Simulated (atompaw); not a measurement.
## Cutoff test, ruthenium (Ru), PAW (atompaw)

```
Element                 : ruthenium
Generator               : atompaw 4.2.0.5
Type                    : PAW
Functional              : PBE
Relativity              : scalar-relativistic
Frozen core             : [Kr]
Valence charge          : 8
Reference configuration : 4d8 5s0 5p0
Partial waves           : 5s (bound, empty): rc 3.00 bohr; 5s channel at 0.1 Ry: rc 3.00 bohr; 5p (bound, empty): rc 3.00 bohr; 5p channel at 3.05 Ry: rc 3.00 bohr; 4d (bound): rc 3.00 bohr; 4d channel at 3.45 Ry: rc 3.00 bohr
Local potential         : bessel scheme, radius 2.25 bohr
Core correction         : smooth core density matched at 1.80 bohr
Augmentation charge     : sinc compensation charge, radius 2.55 bohr; PAW radius 3.00 bohr; waves and projectors: custom rrkj gramschmidtortho
```

The pseudo-atom Hamiltonian at the reference potential is diagonalised in spherical Bessel functions j_l(qr) that vanish at 20 bohr, with q² up to the cutoff. All-electron valence levels (Ry): 5s -0.2496, 5p -0.0382, 4d -0.2316.

Q: How do the lowest levels (Ry) of each channel move with the cutoff, and are there ghosts?

A:

| cutoff (Ry) | s #1 | p #1 | d #1 | d #2 | f #1 | Σ f·Δε (mRy) |
| --- | --- | --- | --- | --- | --- | --- |
| 8 | -0.2496 | -0.0379 | -0.2192 | 0.0622 | 0.1093 | 99.4 |
| 10 | -0.2496 | -0.0379 | -0.2306 | 0.0622 | 0.1093 | 8.2 |
| 12 | -0.2496 | -0.0379 | -0.2314 | 0.0622 | 0.1093 | 1.8 |
| 15 | -0.2496 | -0.0379 | -0.2314 | 0.0622 | 0.1093 | 1.5 |
| 18 | -0.2496 | -0.0379 | -0.2316 | 0.0622 | 0.1093 | 0.3 |
| 21 | -0.2496 | -0.0379 | -0.2316 | 0.0622 | 0.1093 | 0.2 |
| 25 | -0.2496 | -0.0379 | -0.2316 | 0.0622 | 0.1093 | 0.2 |
| 400 | -0.2496 | -0.0379 | -0.2316 | 0.0622 | 0.1093 | 0.0 |

Result: no extra level below or beside the all-electron valence levels (s, p, d, f tested); 10 mRy is reached at 10 Ry and 1 mRy at 18 Ry.

Time and hardware: the atompaw run behind this needed 4.2 s on one thread (processor not recorded).
